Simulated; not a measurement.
Results of a calculation; reference values are marked as such.
Species: Fm XII. Configuration: [Hg] 5f7 6p2. Level of theory: non-relativistic Kohn-Sham, TPSS, spin-polarised, spherical densities, point nucleus; open shells are filled with parallel spins first (spin-orbit coupling, left out, can overturn this in heavy ions); meta-GGA in the generalised Kohn-Sham scheme; relativity is left out, which matters for an element this heavy (a radial shooting solver on a logarithmic mesh with Libxc functionals).

Unscreened Slater integrals over Kohn-Sham orbitals (hartree). They are taken over the spin-up orbitals.

integral,value
"F0(6p,6p)",0.65532
"F2(6p,6p)",0.36376
"F0(6p,5f)",0.76041
"F2(6p,5f)",0.31316
"G2(6p,5f)",0.13564
"G4(6p,5f)",0.11380
"F0(6p,6s)",0.67333
"G1(6p,6s)",0.47144
"F0(6p,5d)",0.78671
"F2(6p,5d)",0.27767
"G1(6p,5d)",0.072316
"G3(6p,5d)",0.074514
"F0(5f,5f)",1.0378
"F2(5f,5f)",0.53714
"F4(5f,5f)",0.35984
"F6(5f,5f)",0.26788
"F0(5f,6s)",0.79401
"G3(5f,6s)",0.14775
"F0(5f,5d)",1.1213
"F2(5f,5d)",0.57569
"F4(5f,5d)",0.38590
"G1(5f,5d)",0.71359
"G3(5f,5d)",0.45021
"G5(5f,5d)",0.32486
"F0(6s,6s)",0.69367
"F0(6s,5d)",0.82390
"G2(6s,5d)",0.090991
"F0(5d,5d)",1.2315
"F2(5d,5d)",0.65578
"F4(5d,5d)",0.45000

Derived for the open shells (J is the average intra-shell exchange parameter used in DFT+U). 5f: F4/F2 = 0.670, F6/F2 = 0.499, J = (286 F2 + 195 F4 + 250 F6)/6435 = 0.04518 hartree. 6p: J = F2/5 = 0.07275 hartree.

The run behind this needed 0.25 s (wall time) on one thread (processor not recorded).
